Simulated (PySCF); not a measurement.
C2H4NO, charge -1, singlet, geometry from GFN2-xTB (a state made from the parent by changing its charge) (in this run its highest filled SCF level lies above zero, so its values depend strongly on the basis, on diffuse functions most of all); PBE0/def2-SVP (PySCF).

A correct input:

PySCF was given this input:
```python
from pyscf import gto, scf, dft

mol = gto.M(
    atom='''
C    -1.316200   -0.379746    0.140819
C     0.158059    0.070190   -0.022156
N     0.998501   -0.908223    0.148396
O     0.375848    1.277009   -0.289519
H    -1.864639   -0.180473   -0.781126
H    -1.357049   -1.442291    0.369363
H    -1.786192    0.187877    0.945426
H     1.960439   -0.566286    0.031739
''',
    basis='def2-svp',
    charge=-1,
    spin=0,
    verbose=4,
)

mf = dft.RKS(mol)
mf.xc = 'pbe0'
mf.kernel()
```

It converges to -208.21393 Eh.

Edit:
```diff
 mf = dft.RKS(mol)
-mf.xc = 'pbe0'
+mf.xc = '0.25*HF + PBE, PBE'
 mf.kernel()
```

Problem. What does the program do after this edit?

Solution. The exchange weights add up to more than one. The run ends without an error, but with the wrong result: -214.95624 Eh against -208.21393 Eh for the correct input (-6.74 Eh). Signs: functional in use 0.25*HF + PBE, PBE in place of pbe0.

Edit:
```diff
 mf = dft.RKS(mol)
-mf.xc = 'pbe0'
+mf = mf.define_xc_('0.25*HF + 0.75*PBE, PBE', xctype='GGA')
 mf.kernel()
```

Problem. What happens when this is run?

Solution. The hybrid was given through define_xc_ with an HF term. The run ends without an error, but the exact-exchange term is dropped: -201.55139 Eh against -208.21393 Eh for the correct input.

Edit:
```diff
 mf = dft.RKS(mol)
-mf.xc = 'pbe0'
+mf.xc = '25*HF + 0.75*PBE, PBE'
 mf.kernel()
```

Problem. What happens when this is run?

Solution. Exact exchange was typed in per cent. The run ends without an error, but with the wrong result: -1059.42730 Eh against -208.21393 Eh for the correct input (-851.21 Eh). Signs: functional in use 25*HF + 0.75*PBE, PBE in place of pbe0.
